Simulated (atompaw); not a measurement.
## tellurium (Te): PAW (atompaw) pseudisation with PBEsol, scalar-relativistic reference atom.

atompaw 4.2.0.5 input, output lines left out:

```
Te 52
GGA-PBESOL scalarrelativistic loggrid 1500 logderivrange -4 5 226
5 5 4 0 0 0
5 1 3
0 0 0
c
c
c
c
v
c
c
c
v
c
c
1
2.60 2.25 2.25 1.70
y
-0.1
n
y
-0.45
n
custom rrkj vanderbiltortho sinc
2 0 ultrasoft
2.00
2.00
2.60
2.60
```

All-electron outer shells of the reference configuration (PBEsol, scalar-relativistic, ld1.x):

```tsv
shell	level (eV)	outermost node (bohr)	outermost maximum (bohr)
5s	-23.51	0.91	1.77
5p	-13.72	1.00	2.11
```

Does this generation succeed?

No. atompaw 4.2.0.5 stopped with "atompaw: The overlap operator has at least one negative eigenvalue!": the overlap operator built from these waves and projectors is not positive definite.

The atompaw run behind this lasted 1.2 s of wall time on one thread (processor not recorded).
